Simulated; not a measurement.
The same redistribution along the group Mg, Zn, Cd.

Gas-phase electronic energies from the program, PBE0-D4/def2-TZVP geometries. CCSD(T)/CBS is the MP2 limit (def2-TZVPP, def2-QZVPP) plus CCSD(T) − MP2 in def2-TZVPP, frozen cores. DFT in def2-TZVPP. Elements past krypton have def2 core potentials. For Cd, Ga, Mg outer-core shells are correlated without core-valence functions, which leaves a few kJ/mol of doubt a bond. Scalar relativity is left out up to krypton. One conformer a species, not always the lowest. Close contacts that the SMILES don't draw, and that count in the energies: Ga···S 2.62 Å in `S[CH2][GaH2]`.

| reaction | B2PLYP (kcal/mol) | CCSD(T)/CBS(def2) (kcal/mol) |
| --- | --- | --- |
| `[SH][Mg][SH]` + `O[CH2][GaH2]` → `[OH][Mg][SH]` + `S[CH2][GaH2]` | -14.3 | -16.4 |
| `[SH][Zn][SH]` + `O[CH2][GaH2]` → `[OH][Zn][SH]` + `S[CH2][GaH2]` | -3.9 | -5.4 |
| `[SH][Cd][SH]` + `O[CH2][GaH2]` → `[OH][Cd][SH]` + `S[CH2][GaH2]` | 2.8 | 1.3 |

Largest T1 diagnostic: 0.016, for `[OH][Zn][SH]`.

Wall time of a run on species here: CCSD(T)/def2-QZVPP single point, 2.1 min. It ran on 4 threads of Arm Neoverse V1. Shared host; development build.
